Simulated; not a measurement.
One group Y is varied and pulled off as a radical: adamantane-like cage (HSi)3(YSi)O6. Isolated molecules, 0 K electronic values unless said otherwise. Each species was relaxed from one start; no search for lower structures was made at this level. Strings in code marks are SMILES.

Calculation: PBE-D3(BJ)/def2-SVP // B3LYP-D3(BJ)/def2-SVP run with an electronic-structure code.

```tsv
species	HOMO (eV)	dipole moment (D)	HOMO–LUMO gap (eV)
Y = methyl (adamantane-like cage (HSi)3(methylSi)O6)	-7.37	1.28	7.49
Y = ethyl	-7.37	1.33	7.43
Y = vinyl (adamantane-like cage (HSi)3(vinylSi)O6)	[?]	[?]	5.42
Y = allyl (adamantane-like cage (HSi)3(allylSi)O6)	-6.28	–	5.37
```

Problem. What belongs in the gaps?

Solution. 
- Y = vinyl (adamantane-like cage (HSi)3(vinylSi)O6), HOMO (eV): -7.31
- Y = vinyl (adamantane-like cage (HSi)3(vinylSi)O6), dipole moment (D): 1.32
